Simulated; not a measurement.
All-electron atom: neutral plutonium in [Rn] 5f6 7s2 (the NIST ground configuration). Method: scalar-relativistic Kohn-Sham, r2SCAN, spin-polarised, spherical densities, finite nucleus; open shells are filled with parallel spins first (spin-orbit coupling, left out, can overturn this in heavy ions); meta-GGA in the generalised Kohn-Sham scheme; Fermi nuclear charge, rms radius 5.8948 fm; computed with a radial shooting solver on a logarithmic mesh with Libxc functionals.

Local quantities along the radius. ELF = 1/(1 + alpha^2) is the electron localisation function; alpha = (tau - tau_W)/tau_unif compares the Pauli kinetic energy density with that of the uniform gas (summed over spins); r v_xc is r times the local exchange-correlation potential of spin up (hartree bohr, multiplicative part alone). tau is taken from the large components.

r (bohr)     ELF    alpha   r v_xc
0.0007464  1.000  0.01835  -0.1610
0.001045   1.000  0.02119  -0.1911
0.00145    0.999  0.02545  -0.2298
0.002029   0.999  0.03254  -0.2799
0.002839   0.998  0.04492  -0.3410
0.003973   0.995  0.06865  -0.4123
0.00556    0.986   0.1196  -0.4928
0.007718   0.946   0.2386  -0.5803
0.0108     0.767   0.5514  -0.6340
0.01511    0.423    1.169  -0.5602
0.02115    0.359    1.335  -0.6958
0.02959    0.620   0.7822  -0.9172
0.04141    0.742   0.5890   -1.069
0.05749    0.508   0.9849   -1.042
0.08044    0.380    1.276   -1.067
0.1126     0.684   0.6794   -1.500
0.1575     0.513   0.9749   -1.384
0.2204     0.383    1.268   -1.442
0.306      0.716   0.6295   -1.869
0.4282     0.428    1.156   -1.441
0.5992     0.469    1.064   -1.530
0.8384     0.601   0.8141   -1.632
1.173      0.413    1.192   -1.488
1.629      0.561   0.8853   -1.408
2.279      0.371    1.301   -1.052
3.189      0.138    2.504  -0.7932
4.463      0.556   0.8931  -0.8277
6.245      0.900   0.3335  -0.6709
8.669      0.857   0.4078   0.7017
12.13      0.233    1.815  -0.2645

On this mesh the ELF has minima near r = 0.018, 0.068, 0.19, 0.51, 1.2, 3.2 bohr, which separate the shells, and maxima near 0.041 (0.74), 0.13 (0.69), 0.31 (0.72), 0.71 (0.64), 1.6 (0.56), 7.4 (0.91).

Self-consistent cycle (total energy in hartree, residual of the potential): 1: -29548.38550, 9e+00; 2: -29551.56814, 5e+00; 3: -29552.52331, 1e+00; 4: -29552.76266, 3e-01; 5: -29552.82880, 3e-02; 6: -29552.83994, 1e-02; 7: -29552.84031, 8e-04; 8: -29552.84035, 5e-04; 9: -29552.84036, 3e-04; 10: -29552.84035, 1e-04; 11: -29552.84035, 8e-05; 12: -29552.84035, 4e-05; 13: -29552.84035, 4e-05; 14: -29552.84035, 3e-05; 15: -29552.84035, 2e-05; 16: -29552.84035, 1e-05; 17: -29552.84035, 6e-06.

Cost: the run behind this took 0.58 s (wall time) on one thread (processor not recorded).
